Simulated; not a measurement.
C₆H₁₆Sn₂⁺, that is cyclo-(Me2SnCH2)2 with one electron fewer. Charge 1, multiplicity 2. Geometry PBE-D4/def2-SVP; atoms count from 1.

```xyz
24

Sn   -1.4196    0.5683    0.0157
C    -1.8361    2.1035    1.4890
C    -2.8140   -0.2495   -1.4291
C     0.4436    1.1465   -1.0741
Sn    1.4211   -0.5644   -0.0201
C     2.8111    0.2493    1.4312
C     1.8384   -2.1047   -1.4877
C    -0.4430   -1.1450    1.0701
H    -2.1428    3.0218    0.9542
H    -0.9184    2.2893    2.0768
H    -2.6476    1.7409    2.1473
H    -3.6397   -0.7364   -0.8775
H    -2.2820   -0.9878   -2.0570
H    -3.1926    0.5824   -2.0522
H     0.3855    1.0349   -2.1737
H     0.8441    2.1418   -0.8023
H     2.2912    1.0233    2.0252
H     3.1505   -0.5749    2.0861
H     3.6629    0.6935    0.8829
H     2.6359   -1.7358   -2.1595
H     2.1649   -3.0150   -0.9509
H     0.9154   -2.3074   -2.0616
H    -0.8436   -2.1401    0.7974
H    -0.3852   -1.0344    2.1698
```

In the def2 sets Sn takes a core potential; there is no spin–orbit coupling.

(1) Estimate the Mulliken populations from the PBE0/def2-TZVP orbitals of the program.

(2) Where does the spin sit?

(3) And the Mayer bond orders between heavy atoms (over 0.3)?

Results:

(1) 
```csv
atom,charge (e),spin (α − β)
Sn1,0.78,-0.02
C2,-0.55,0.10
C3,-0.55,0.10
C4,-0.62,0.34
Sn5,0.78,-0.02
C6,-0.55,0.10
C7,-0.55,0.10
C8,-0.62,0.36
H9,0.18,0.00
H10,0.17,0.00
H11,0.18,0.00
H12,0.18,0.00
H13,0.17,0.00
H14,0.18,0.00
H15,0.19,-0.01
H16,0.19,-0.01
H17,0.17,0.00
H18,0.18,0.00
H19,0.18,0.00
H20,0.18,0.00
H21,0.18,0.00
H22,0.17,0.00
H23,0.19,-0.01
H24,0.19,-0.01
```
Mulliken values depend strongly on the basis.

(2) Summed by element: Sn -0.04, C 1.08, H -0.05, of 1 unpaired in all. Largest on single atoms: C8 0.36, C4 0.34, C3 0.10.

(3) Sn1–C2 0.92 (2.17 Å); Sn1–C3 0.92 (2.17 Å); Sn1–C4 0.77 (2.23 Å); Sn1–C8 0.76 (2.24 Å); C4–Sn5 0.77 (2.23 Å); Sn5–C6 0.92 (2.17 Å); Sn5–C7 0.92 (2.17 Å); Sn5–C8 0.76 (2.24 Å).
